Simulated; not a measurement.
Fr III, configuration [Xe] 4f14 5d9.5 6s2 6p5.5 (fractional occupations, a model configuration). All-electron calculation, scalar-relativistic Kohn-Sham, PBE, spin-polarised, spherical densities, finite nucleus; open shells are filled with parallel spins first (spin-orbit coupling, left out, can overturn this in heavy ions); Fermi nuclear charge, rms radius 5.6951 fm. Program: a radial shooting solver on a logarithmic mesh with Libxc functionals.

Radial electron density D(r) = 4 pi r^2 rho(r):

```
   r/bohr * D(r) (the largest magnitude, 167, reaches the edge; | marks zero)
0.0006714 |  *
0.0009027 |    *
 0.001214 |      *
 0.001632 |         *
 0.002194 |              *
  0.00295 |                    *
 0.003998 |                          *
 0.005375 |                                 *
 0.007226 |                                      *
 0.009715 |                                        *
  0.01306 |                                      *
   0.0177 |                                   *
   0.0238 |                                     *
    0.032 |                                              *
  0.04302 |                                                      *
  0.05784 |                                                  *
  0.07776 |                                           *
   0.1054 |                                                *
   0.1417 |                                                  *
   0.1905 |                                  *
   0.2561 |                               *
   0.3444 |                                   *
    0.463 |                     *
   0.6275 |           *
   0.8436 |        *
    1.134 |    *
    1.525 |  *
     2.05 | *
    2.756 |*
    3.736 *
    5.022 *
    6.753 *
```

D(r) has 4 maxima, at r = 0.00956, 0.0459, 0.128, 0.320 bohr, and minima at 0.0189, 0.0809, 0.227 bohr, inside which lie 1.86, 10.89, 30.00 electrons.

Cost: the run behind this took 0.31 s of wall time on one thread (processor not recorded).
